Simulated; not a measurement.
Values are calculated unless marked as measured or tabulated.
Species: Xe13+. Configuration: [Kr] 4d5.

Code: a radial shooting solver on a logarithmic mesh with Libxc functionals. Model: non-relativistic Kohn-Sham, LB94 model potential, spin-polarised, spherical densities, point nucleus; open shells are filled with parallel spins first (spin-orbit coupling, left out, can overturn this in heavy ions); relativity is left out, which matters for an element this heavy.

Energy parts (hartree):
part                    energy
kinetic             7189.80939
electron-nucleus  -16635.06931
Hartree             2441.02573
(The LB94 potential has no energy functional, so no total or exchange-correlation energy is given.)

Orbitals (lengths in bohr, moments of r in powers of bohr; <r^-3> diverges for s and p1/2; r(max) is where P^2 peaks):
orbital  occ.  eigenvalue (hartree)  <r^-3>      <r>  <1/r>   r(max)
1s down     1             -1225.549       -  0.02811  53.51  0.01864
1s up       1             -1225.545       -  0.02811  53.51  0.01864
2s up       1             -195.2951       -   0.1208  12.30   0.1028
2s down     1             -195.2691       -   0.1207  12.30   0.1028
2p up       3             -184.6062    5236   0.1027  12.33  0.08027
2p down     3             -184.5950    5237   0.1027  12.33  0.08027
3s up       1             -48.21269       -   0.3189  4.510   0.2919
3s down     1             -48.20562       -   0.3193  4.503   0.2922
3p up       3             -43.65195   994.5   0.3088  4.447   0.2784
3p down     3             -43.63290   990.2   0.3092  4.439   0.2787
3d up       5             -35.17698   163.9   0.2787  4.330   0.2253
3d down     5             -35.13099   163.4   0.2791  4.324   0.2256
4s up       1             -16.24827       -   0.7172  1.933   0.6747
4s down     1             -16.11018       -   0.7153  1.944   0.6726
4p up       3             -14.57306   223.0   0.7361  1.856   0.6868
4p down     3             -14.43341   226.6   0.7342  1.866   0.6844
4d up       5             -11.64256   31.89   0.7767  1.693   0.7078
4d down     0             -11.50723   32.56   0.7745  1.704   0.7044

The highest occupied level is 4d up at -316.81 eV. For comparison, the ionisation energy in NIST's Atomic Spectra Database is 314 eV (theoretical). In exact Kohn-Sham theory the highest level is minus the ionisation energy, but local and semilocal functionals leave it too shallow, through self-interaction and a potential that decays too fast; potentials with the right tail come closer. The electron density at the nucleus is 1.113e+05 e/bohr^3. The spin density at the nucleus is -1.601 e/bohr^3 (1s 0.232, 2s -2.515, 3s 4.336, 4s -3.654). Summed over all electrons, <r^2> = 10.20 bohr^2, which gives a Langevin (diamagnetic) susceptibility term of -8.08 x 10^-6 cm^3/mol. The density falls to 0.001 e/bohr^3 at r = 1.91 bohr. Spin moment in Bohr magnetons: 5.

The run behind this needed 0.16 s (wall time) on one thread (processor not recorded).
